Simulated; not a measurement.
Exchange energies: the exact (Fock) value of the Kohn-Sham orbitals and density-functional approximations, in hartree. Species: Mc [Rn] 5f14 6d10 7s2 7p3; Mo [Kr] 4d5 5s1; Rg [Rn] 5f14 6d10 7s1; As [Ar] 3d10 4s2 4p3; N [He] 2s2 2p3. Calculated with a radial shooting solver on a logarithmic mesh with Libxc functionals: non-relativistic Kohn-Sham, PBE, spin-polarised, spherical densities, point nucleus. Every spin shell is full or empty, so the densities are truly spherical. Functionals are evaluated on that one density, not self-consistently.

functional,Mc,Mo,Rg,As,N
exact,-620.459,-119.804,-586.915,-81.3857,-6.57138
LDA,-600.25,-113.61,-567.58,-76.817,-5.8791
B88,-620.52,-119.89,-587.04,-81.540,-6.5734
PBE,-618.22,-119.33,-584.85,-81.149,-6.5301
PBEsol,-610.62,-116.96,-577.55,-79.368,-6.2850
revPBE,-618.60,-119.53,-585.22,-81.312,-6.5856
PW86,-617.13,-119.75,-583.87,-81.563,-6.6246
WC,-616.94,-118.75,-583.60,-80.665,-6.4237
AM05,-601.10,-114.07,-568.41,-77.209,-6.0048
SOGGA,-610.59,-116.95,-577.52,-79.353,-6.2789
B86b,-620.04,-119.87,-586.60,-81.549,-6.5800
G96,-623.21,-120.25,-589.57,-81.739,-6.5740
SCAN,-619.99,-120.10,-586.58,-81.655,-6.5817
Tao-Mo,-615.19,-118.95,-581.96,-80.963,-6.6003
MVS,-620.40,-119.89,-586.95,-81.478,-6.5637

Time and hardware: 5 timed runs behind this needed 0.15 to 0.55 s of wall time each (median 0.29 s), on one thread (processor not recorded).
